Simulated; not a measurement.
Several starts with the same atoms were relaxed. InI3, drawn as [I][In]([I])[I]. Multiplicity 1 throughout.

Atoms are numbered as in this geometry, which each start damages in one way:

```xyz
4

In    -0.0002     0.0000     0.0004
I      2.5451    -0.4588    -0.7825
I     -0.9741    -1.2138     2.2093
I     -1.5709     1.6726    -1.4272
```
Charge 0, spin multiplicity 1.

Method: PBE0-D3(BJ)/def2-TZVP with def2 ECPs, restricted.

|  | start | first stationary point | final structure | point group | ΔE (kcal/mol) |
|---|---|---|---|---|---|
| A | all coordinates scaled by 1.25 | minimum | same bonds | D3h | 0.0 |
| B | every atom displaced at random, sigma 0.30 A | minimum | same bonds | D3h | 0.0 |
| C | all coordinates scaled by 0.88 | minimum | same bonds | D3h | 0.0 |
| D | positions of In1 and I3 exchanged | minimum | I[I]1[In][I]1 | Cs | 35.9 |
| E | bond In1-I4 stretched by 1.4 A | minimum | same bonds | D3h | 0.0 |
| F | every atom displaced at random, sigma 0.20 A | minimum | same bonds | D3h | 0.0 |
| G | every atom displaced at random, sigma 0.10 A | minimum | same bonds | D3h | 0.0 |

ΔE is the electronic energy of the final structure above the lowest one found. Bonds are judged by distance (1.2 times the sum of covalent radii, 1.32 for bridging hydrogen, 1.5 where pieces are held stiffly; atoms across a flat four-ring of two O, N, S or halogen bridges, and doubly bridged s-block atoms, are not joined). An optimiser finds the nearest stationary point, so a lower structure may exist.
